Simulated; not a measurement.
Hf V, configuration [Kr] 4d10 4f14 5p6 6s2 (not the ground configuration).

Method: Dirac Kohn-Sham, LDA (Slater exchange, Perdew-Zunger correlation), spin-unpolarised, spherical densities, finite nucleus; Fermi nuclear charge, rms radius 5.347 fm; computed with a radial shooting solver on a logarithmic mesh with Libxc functionals.

Energy parts (hartree):
total: -15078.0703
kinetic: 16854.3982
electron-nucleus: -37412.0491
Hartree: 5778.0498
exchange-correlation: -298.4691

Orbitals (lengths in bohr, moments of r in powers of bohr; <r^-3> diverges for s and p1/2):
orbital	occ.	eigenvalue (hartree)	<r^2>	<r^-3>	<1/r>
1s1/2	2	-2395.397	0.0004959	-	83.71
2s1/2	2	-411.2494	0.007593	-	20.29
2p1/2	2	-393.0972	0.005436	-	20.27
2p3/2	4	-349.3443	0.006641	14840	17.22
3s1/2	2	-95.30356	0.04977	-	7.443
3p1/2	2	-87.21652	0.04575	-	7.364
3p3/2	4	-77.84152	0.05243	3316	6.577
3d3/2	4	-64.06995	0.04082	571.3	6.471
3d5/2	6	-62.02275	0.04265	490.5	6.283
4s1/2	2	-20.86955	0.2483	-	3.123
4p1/2	2	-17.55343	0.2570	-	3.014
4p3/2	4	-15.40272	0.2938	760.1	2.738
4d3/2	4	-9.93242	0.3244	113.6	2.520
4d5/2	6	-9.53838	0.3386	95.55	2.453
5s1/2	0	-4.47195	1.357	-	1.223
5p1/2	2	-3.47822	1.619	-	1.109
5p3/2	4	-3.14436	1.856	117.7	1.021
4f5/2	6	-2.76146	0.5278	16.42	1.965
4f7/2	8	-2.69547	0.5442	15.68	1.938
5d3/2	0	-1.78278	3.072	11.41	0.7823
5d5/2	0	-1.74374	3.194	9.602	0.7653
6s1/2	2	-1.49053	6.639	-	0.5315
6p1/2	0	-1.21485	8.322	-	0.4744
6p3/2	0	-1.14459	9.206	25.47	0.4493
5f5/2	0	-0.72578	10.63	0.6995	0.4086
5f7/2	0	-0.72303	10.74	0.6910	0.4072

The highest occupied level is 6s1/2 at -40.559 eV. The configuration is held as typed, so some empty levels lie below it. The density falls to 0.001 e/bohr^3 at r = 3.85 bohr.

Run time: the calculation behind this took 0.22 s of wall time on one thread (processor not recorded).
